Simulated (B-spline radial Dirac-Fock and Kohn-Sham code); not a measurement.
# Magnetic form factor of the 4d shell of At⁴⁴⁺

System: the At⁴⁴⁺ ion in the configuration 1s2 2s2 2p6 3s2 3p6 3d10 4s2 4p6 4d5.

These are calculated numbers from a radial B-spline solver; the model is configuration-average Dirac-Fock orbitals. ⟨j_K⟩ is the integral of the 4d radial density with the spherical Bessel function j_K(4πsr), s = sin θ/λ.

```csv
s (Å⁻¹),⟨j0⟩,⟨j2⟩,⟨j4⟩
0,1.0000,0.0000,0.0000
0.05,0.9974,0.0010,0.0000
0.1,0.9898,0.0041,0.0000
0.15,0.9772,0.0091,0.0000
0.2,0.9599,0.0159,0.0001
0.25,0.9379,0.0245,0.0002
0.3,0.9116,0.0347,0.0004
0.35,0.8815,0.0463,0.0008
0.4,0.8477,0.0590,0.0014
0.45,0.8108,0.0727,0.0021
0.5,0.7712,0.0871,0.0032
0.6,0.6859,0.1169,0.0062
0.7,0.5955,0.1465,0.0108
0.8,0.5039,0.1740,0.0170
0.9,0.4145,0.1977,0.0249
1,0.3303,0.2163,0.0344
1.1,0.2538,0.2291,0.0453
1.2,0.1865,0.2355,0.0571
1.4,0.0833,0.2301,0.0817
1.6,0.0214,0.2043,0.1039
```

Radial moments of the shell: ⟨r²⟩ = 0.1386, ⟨r⁴⟩ = 0.02807, ⟨r⁶⟩ = 0.007466 in powers of bohr.
